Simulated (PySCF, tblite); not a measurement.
Isomers of C8H12P2. Method: GFN2-xTB as coded in tblite; computed harmonic values from a numerical Hessian at the method's own geometry, unscaled. Errors from tens to a few hundred cm⁻¹ against measured bands are possible. Modes of hydrogen on phosphorus can be 10 to 20 % off. One conformer each.

Electronic energies: PBE0/pcSseg-1 single points on the GFN2-xTB geometries (PySCF, gas phase).

```
          SMILES  electronic energy, lowest = 0 (kJ/mol)
Cc1pcc(C(C)C)cp1                                    54.7
Cc1pccc(C(C)C)p1                                    55.9
  Cc1pccpc1C(C)C                                    75.2
Cc1ccc(P(C)P)cc1                                     0.0
CC(C)(C)c1cpcpc1                                    61.7
CC(C)(C)c1ccpcp1                                    65.1
Cc1cc(C(C)C)pcp1                                    53.4
Cc1ccpc(C(C)C)p1                                    56.0
```

Q: How do GFN2-xTB zero-point energies change the relative energies?

A: 
```tsv
SMILES	ZPE (kJ/mol)	of it from modes above 1550 cm⁻¹	electronic (kJ/mol)	with ZPE, lowest = 0 (kJ/mol)	lowest mode (cm⁻¹)	rings
Cc1ccc(P(C)P)cc1	446.7	227.7	0.0	0.0	27	1
Cc1cc(C(C)C)pcp1	463.4	215.6	53.4	70.1	24	1
Cc1pcc(C(C)C)cp1	463.6	216.3	54.7	71.6	33	1
Cc1pccc(C(C)C)p1	463.3	216.1	55.9	72.5	16i	1
Cc1ccpc(C(C)C)p1	463.4	215.7	56.0	72.7	28	1
CC(C)(C)c1cpcpc1	465.7	217.7	61.7	80.7	45	1
CC(C)(C)c1ccpcp1	464.7	217.0	65.1	83.1	42	1
Cc1pccpc1C(C)C	464.1	216.0	75.2	92.7	20	1
```

The zero-point energies span 19.0 kJ/mol, from `Cc1ccc(P(C)P)cc1` to `CC(C)(C)c1cpcpc1`. Slightly imaginary modes are left out of the zero-point energy: `Cc1pccc(C(C)C)p1` 16.4i cm⁻¹. The order is unchanged.

Q: And how do the electronic energies of GFN2-xTB itself compare?

A: `Cc1ccc(P(C)P)cc1` 0.0; `Cc1cc(C(C)C)pcp1` 100.6; `Cc1pcc(C(C)C)cp1` 108.5; `Cc1pccc(C(C)C)p1` 112.4; `Cc1ccpc(C(C)C)p1` 104.5; `CC(C)(C)c1cpcpc1` 114.6; `CC(C)(C)c1ccpcp1` 111.0; `Cc1pccpc1C(C)C` 107.9 kJ/mol, lowest = 0. Against the energies above, taken from the same isomer `Cc1ccc(P(C)P)cc1`, the largest difference is 56.5 kJ/mol.

Q: What do entropy and thermal enthalpy add at 298.15 K and 1 bar (rigid rotor, harmonic oscillator, one conformer each)?

A: 
```json
{"SMILES": "Cc1ccc(P(C)P)cc1", "point group": "C1", "symmetry number": "1", "S (J/(mol K))": "472.2", "H − H(0) (kJ/mol)": "35.07", "ZPE + H − H(0) − TS (kJ/mol)": "340.9"}
{"SMILES": "Cc1pcc(C(C)C)cp1", "point group": "C1", "symmetry number": "1", "S (J/(mol K))": "461.2", "H − H(0) (kJ/mol)": "34.07", "ZPE + H − H(0) − TS (kJ/mol)": "360.2"}
{"SMILES": "Cc1ccpc(C(C)C)p1", "point group": "C1", "symmetry number": "1", "S (J/(mol K))": "453.0", "H − H(0) (kJ/mol)": "33.70", "ZPE + H − H(0) − TS (kJ/mol)": "362.0"}
{"SMILES": "CC(C)(C)c1cpcpc1", "point group": "Cs", "symmetry number": "1", "S (J/(mol K))": "433.3", "H − H(0) (kJ/mol)": "32.02", "ZPE + H − H(0) − TS (kJ/mol)": "368.5"}
```

Not tabulated: `Cc1cc(C(C)C)pcp1` (lowest mode only 24 cm⁻¹); `Cc1pccc(C(C)C)p1` (lowest mode only 16i cm⁻¹); `CC(C)(C)c1ccpcp1` (point group not settled); `Cc1pccpc1C(C)C` (lowest mode only 20 cm⁻¹).

Wall-clock times with 22 atoms in the input, where recorded: PBE0/pcSseg-1 NMR shielding in PySCF (8 runs), 44 s to 4.5 min each. They ran on one thread of various Arm Neoverse and Intel Xeon processors (where recorded). Some hosts were shared with other jobs.
